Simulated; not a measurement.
An input meant for `C#CCCCCc1ccc(-c2ccccc2)cc1` with charge +1 (charge 1, doublet; with a point charge).

```yaml
crystal:
  periodic: [true, true, true]
  atoms:
    - {symbol: C, position_ang: [5.214601, 1.794915, 2.438225]}
    - {symbol: C, position_ang: [4.908286, 0.783397, 1.823204]}
    - {symbol: C, position_ang: [4.526714, -0.405942, 1.066974]}
    - {symbol: C, position_ang: [3.491187, -0.132448, -0.041186]}
    - {symbol: C, position_ang: [3.134592, -1.391149, -0.832969]}
    - {symbol: C, position_ang: [2.099965, -1.160868, -1.953184]}
    - {symbol: C, position_ang: [0.736080, -0.754058, -1.444489]}
    - {symbol: C, position_ang: [-0.181445, -1.722421, -0.988201]}
    - {symbol: C, position_ang: [-1.430618, -1.355909, -0.475432]}
    - {symbol: C, position_ang: [-1.816306, 0.001233, -0.393500]}
    - {symbol: C, position_ang: [-3.141209, 0.392980, 0.147529]}
    - {symbol: C, position_ang: [-4.286812, -0.404010, -0.080447]}
    - {symbol: C, position_ang: [-5.537771, -0.032095, 0.429913]}
    - {symbol: C, position_ang: [-5.673160, 1.145126, 1.183173]}
    - {symbol: C, position_ang: [-4.545036, 1.947691, 1.418621]}
    - {symbol: C, position_ang: [-3.294854, 1.576241, 0.906437]}
    - {symbol: C, position_ang: [-0.897005, 0.971061, -0.851165]}
    - {symbol: C, position_ang: [0.350934, 0.599241, -1.365717]}
    - {symbol: H, position_ang: [5.488895, 2.684293, 2.987236]}
    - {symbol: H, position_ang: [4.124362, -1.172136, 1.767607]}
    - {symbol: H, position_ang: [5.439361, -0.861860, 0.620223]}
    - {symbol: H, position_ang: [2.578774, 0.304483, 0.416410]}
    - {symbol: H, position_ang: [3.892494, 0.644670, -0.727572]}
    - {symbol: H, position_ang: [4.058484, -1.816635, -1.283846]}
    - {symbol: H, position_ang: [2.747592, -2.169010, -0.137218]}
    - {symbol: H, position_ang: [2.484435, -0.384229, -2.648574]}
    - {symbol: H, position_ang: [2.006209, -2.095377, -2.545332]}
    - {symbol: H, position_ang: [0.093152, -2.789078, -1.032086]}
    - {symbol: H, position_ang: [-2.115216, -2.135158, -0.107383]}
    - {symbol: H, position_ang: [-4.197602, -1.314643, -0.692361]}
    - {symbol: H, position_ang: [-6.417141, -0.664749, 0.232114]}
    - {symbol: H, position_ang: [-6.655577, 1.437189, 1.584245]}
    - {symbol: H, position_ang: [-4.637380, 2.868787, 2.014800]}
    - {symbol: H, position_ang: [-2.411843, 2.197431, 1.121105]}
    - {symbol: H, position_ang: [-1.177777, 2.034891, -0.828896]}
    - {symbol: H, position_ang: [1.040646, 1.378157, -1.728230]}
basis:
  gaussian: {orbitals: 6-31G, nuclear_model: gaussian, point_charges: [{charge: 2.00, position_ang: [9.090, -0.600, 0.728]}]}
total_charge: 1
magnetization: {spin_polarized: true, initial_magnetization: 1}
hamiltonian: {xc: {name: SPW92}}
output: {forces: true}
```

```sh
$ dft run in.yaml --threads 2 --pin off --events-out ev --progress --plain --max-ram 32768MiB --backend cuda --devices 0, --max-vram 18GiB
```

It prints (some lines left out):

```
Error: YAML parse error: error: line 2 column 3: crystal: missing field `lattice` (a structure is typed as `lattice` and `atoms`, a molecule's as `atoms` in Å alone, or read from a run's directory, `checkpoint`)
 --> <input>:2:3
1 | crystal:
2 |   periodic: [true, true, true]
3 |   atoms:
4 |     - {symbol: C, position_ang: [5.214601, 1.794915, 2.438225]}
```

(1) Something in this input is off. What?

## Answers

(1) The species is marked periodic without a cell. The program refused the input.

Time and hardware: the run behind this (36 atoms in its input) lasted 0.05 s of wall time on one NVIDIA H100 GPU, with 2 threads of AMD EPYC 7R13. The host and GPU were shared, and the program was a development build.
